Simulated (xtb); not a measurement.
HO (SMILES [OH]), doublet, at a GFN2-xTB geometry; xtb with GFN2-xTB.

A correct input:

xtb was given this input:
```
$ xtb mol.xyz --gfn 2 --chrg 0 --uhf 1 --json

# file mol.xyz
2

O     -0.00000000    -0.00000000    -0.10703614
H      0.00000000     0.00000000     0.85628915
```

It converges to -4.42837 Eh.

Edit:
```diff
-$ xtb mol.xyz --gfn 2 --chrg 0 --uhf 1 --json
+$ xtb mol.xyz --gfn 2 --chrg 0 --uhf 2 --json
```

### Question
What happens when this is run?

### Answer
--uhf was given the multiplicity, not the number of unpaired electrons. The program accepts it and gives the same energy as the correct input, -4.42837 Eh, so here the slip does no harm.

Edit:
```diff
-O     -0.00000000    -0.00000000    -0.10703614
+0    -0.00000000   -0.00000000   -0.10703614
```

### Question
What happens when this is run?

### Answer
The element symbol of atom 1 was typed as 0. The program stops before any SCF cycle: `-1- Error: Cannot map symbol to atomic number`.

Edit:
```diff
-O     -0.00000000    -0.00000000    -0.10703614
-H      0.00000000     0.00000000     0.85628915
+O    -0.00000000   -0.00000000   -0.20226899
+H     0.00000000    0.00000000    1.61815198
```

### Question
What does the program do after this edit?

### Answer
Coordinates in bohr were typed where the program reads ångström. The run ends without an error, but with the wrong result: -4.28859 Eh against -4.42837 Eh for the correct input (87.7 kcal/mol). Signs: gap 2.24 eV in place of 16.87 eV; gradient norm 0.114 Eh/bohr in place of 0.000 Eh/bohr.

Edit:
```diff
-$ xtb mol.xyz --gfn 2 --chrg 0 --uhf 1 --json
+$ xtb mol.xyz --gfn 2 --chrg 0 --uhf 1 --iterations 3 --json
```

### Question
What does the program do after this edit?

### Answer
--iterations 3 is too few SCF cycles. The run doesn't converge: `-1- scf: Self consistent charge iterator did not converge`.
